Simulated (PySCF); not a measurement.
Checking a proposed structure

A compound C6H9N gives the data below (simulated from a calculation) and was assigned the structure `N[C@@H]1C=C[C@H]2C[C@@H]12`.

$^{13}$C{$^{1}$H} NMR (computed): δ 163.9 (C), 124.7 (C), 109.8 (C), 28.7 (CH3), 22.0 (CH3), 19.4 (CH3).

$^{1}$H NMR (400 MHz, computed): δ 2.29 (s, 3H), 1.88 (s, 3H), 1.84 (s, 3H).

Fast rotation and ring inversion assumed for equivalent nuclei, relativity neglected, gas phase, one conformer. Coordinates at the GFN2-xTB level; shieldings: GIAO PBE0/pcSseg-1; PySCF.

Shifts are taken against calculated references (same method and geometry level): $^{1}$H, $^{13}$C against TMS.

(1) Compare with the shifts computed for the proposed structure, pairing carbons in order of shift.

(2) Which isomer fits?

Results:

(1) Atoms are numbered as in `[NH2:1][C@@H:2]1[CH:3]=[CH:4][C@H:5]2[CH2:6][C@@H:7]12` (H(Xn): hydrogen on atom n).

| atom | computed for proposal | given list | difference |
| --- | --- | --- | --- |
| C4 | 144.4 | 163.9 | -19.5 |
| C3 | 140.8 | 124.7 | +16.1 |
| C2 | 65.7 | 109.8 | -44.1 |
| C7 | 32.6 | 28.7 | +3.9 |
| C5 | 26.9 | 22.0 | +4.9 |
| C6 | 22.7 | 19.4 | +3.3 |

The rms difference is 20.9 ppm and the largest -44.1 ppm at C2 (allylic sp3 CH bonded to N). The carbon types in order of shift don't match either: CH, CH, CH, CH, CH, CH2 for the proposal against C, C, C, CH3, CH3, CH3 in the data. The proposal doesn't fit.

(2) `InChI=1S/C6H9N/c1-5(2)6(3)4-7/h1-3H3`.

1. Carbon types of the structure: 3 × C, 3 × CH3, which accounts for all hydrogens.
2. δC 163.9, 109.8: fully substituted alkene carbon; the olefinic region.
3. δC 124.7: nitrile carbon; this is the usual window of a C≡N carbon, which has no attached hydrogen.
4. δC 28.7, 22.0, 19.4: allylic methyl carbon; a saturated carbon with 1 carbon neighbour and no heteroatom attached.
5. δH 2.29, 1.88, 1.84: hydrogen on an allylic methyl carbon; allylic position.

Other isomers checked: C/N=C/C1=CCC1 (rms 23.0 ppm).

The shifts were computed for this structure.

Shifts are as computed. Against solution values, carbons near 30 ppm lie about +3 ppm off and those near 130 ppm about +5 ppm. Of 1211 compounds with measured shifts, 218 miss one by over three times the rms of a fit or turn the order of signals round; such compounds aren't used in these exercises. Multiplicities follow the n + 1 count of equivalent neighbours, as no J values were calculated; m marks all less simple cases, F and P coupling included.

Cost: 3 timed runs behind this (PBE0/pcSseg-1 NMR shielding; inputs of 16 atoms) took 26 to 54 s of wall time each, on one thread of Arm Neoverse N1 or Intel Xeon at 2.7 GHz (where recorded). Some hosts were shared with other jobs, which can slow a run.
